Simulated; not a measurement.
Two isomers of C2H7BZn: A = `B[CH](C)[ZnH]`, B = `[BH2][Zn][CH2]C`.

Program: an electronic-structure code. Geometries: PBE0-D4/def2-TZVP. ΔE: electronic, gas phase. CCSD(T)/CBS is the MP2 limit (def2-TZVPP, def2-QZVPP) plus CCSD(T) − MP2 in def2-TZVPP, frozen cores. Functionals use def2-TZVPP. B3LYP here is the variant with VWN-RPA as its local correlation; programs differ in this. Scalar relativity is left out up to krypton. One conformer a species, not always the lowest.

Q: Which isomer does CCSD(T)/CBS put lower? Give the gap. (Estimate.)

A: The calculation gave: A, by 85.5 kJ/mol.

Q: Give E(B) − E(A) in kJ/mol with B3LYP-D4, HF/def2-TZVPP, PBE-D4, ωB97M-V, r2SCAN-D4, CCSD(T)/def2-TZVPP, PBE0-D4. (Estimate.)

A: The calculation gave: B3LYP-D4 87.2, HF/def2-TZVPP 71.7, PBE-D4 93.9, ωB97M-V 89.4, r2SCAN-D4 95.4, CCSD(T)/def2-TZVPP 89.0, PBE0-D4 92.6. None reverses the order clearly.

Largest T1 diagnostic: 0.014.

In def2-TZVPP, CCSD(T) changes the Hartree–Fock value by +17.3 kJ/mol (the triples alone add +4.8 kJ/mol) and MP2 by +20.9 kJ/mol. The D4 term adds +6.4 kJ/mol with B3LYP and +3.3 kJ/mol with PBE0; it sums over pairs of atoms, weighted by their polarisabilities, and B3LYP, whose exchange is more repulsive, gets the larger term.

Wall-clock times of runs on species here (11 atoms): PBE-D4/def2-TZVPP single point (2 runs), 2.4 to 2.8 s each; r2SCAN-D4/def2-TZVPP single point (2 runs), 4.6 to 5.5 s each; B3LYP-D4/def2-TZVPP single point (2 runs), 4.6 to 6 s each; PBE0-D4/def2-TZVP relaxation (2 runs), 29 to 50 s each. They ran on 4 threads of Arm Neoverse V2. The hosts were shared, so the times are rough. The program was a development build.
